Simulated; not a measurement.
Neutral actinium inside a hard spherical wall (all orbitals vanish at R), configuration held at [Rn] 6d1 7s2 and not refilled when levels cross. Method: scalar-relativistic Kohn-Sham, LDA (Slater exchange, VWN5 correlation), spin-unpolarised, spherical densities, point nucleus; computed with a radial shooting solver on a logarithmic mesh with Libxc functionals. Eigenvalues in eV, with the zero of energy where the potential of the charges vanishes at infinity; a dash marks a level that is unbound or too diffuse for the functional's potential to be trusted. A positive occupied level is held by the wall or, in an anion where self-interaction has pushed it up, behind a barrier. The pressure on the wall is -dE/dV.

R (bohr)  E (hartree)  kinetic (hartree)    e(6s)    e(6p)   e(7s)   e(6d)  e(7p, empty)  e(7d, empty)  pressure (GPa)
free      -25690.8485          29843.216  -40.834  -20.254  -4.084  -2.373        -1.249             -               0
20        -25690.8485          29843.216  -40.834  -20.254  -4.084  -2.373        -1.248         0.645        < 0.0001
15        -25690.8485          29843.217  -40.830  -20.250  -4.081  -2.369        -1.230         1.098        0.000276
10        -25690.8448          29843.250  -40.615  -20.043  -3.916  -2.188        -0.798         3.187          0.0840
7         -25690.7835          29843.604  -39.173  -18.682  -2.465  -0.877         1.901         9.667            2.95
6         -25690.6783          29844.098  -37.821  -17.435  -0.611   0.528         5.023        15.574            10.9
5         -25690.3758          29845.414  -35.355  -15.181   3.836   3.473        12.007        27.048            47.6
2.5       -25676.2771          29896.941    2.521   29.486  121.91  68.920        157.69        207.84            9830
2         -25652.0151          29977.020   50.757   91.155  266.28  151.03        320.80        389.99           48700
1.5       -25562.3917          30247.677   220.52   294.98  674.31  390.18        764.29        859.63          358000

Cost: 10 timed runs behind this needed 0.13 to 0.14 s of wall time each (median 0.14 s), on one thread (processor not recorded).
